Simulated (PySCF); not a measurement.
# Dipole response of Fr⁺ (francium, charge +1)

[Rn], closed-shell 1S. Computed with PySCF 2.14 in aug-cc-pVDZ-X2C (9s8p6d1f, 70 functions), with scalar relativity by spin-free X2C-1e. Coupled (time-dependent) response in atomic units; α is the mean over directions. A double-zeta set is small for polarisabilities.

```tsv
method	mean α (bohr³)	C₆ (like pair)	S(−4)
UHF	15.82	111.6	46.15
PBE	17.07	123.2	56.15
PBE0	16.18	114.7	48.88
TPSSh	16.38	116.9	50.11
```

S(−4) is the Cauchy moment in α(ω) = α(0) + S(−4) ω² + …

α(iu) at PBE:

```
u (hartree)  α(iu) (bohr³)
          0          17.07
     0.0500          16.93
      0.100          16.53
      0.200          15.10
      0.300          13.23
      0.500          9.535
      0.750          6.209
       1.00          4.184
       1.50          2.173
       2.00          1.301
       3.00         0.6077
       5.00         0.2252
```

For an ion, C₆ is the dispersion term alone; charge-induced terms of lower order in 1/R come first.

Spin-orbit coupling, which splits the p, d and f shells strongly at this Z, is absent.
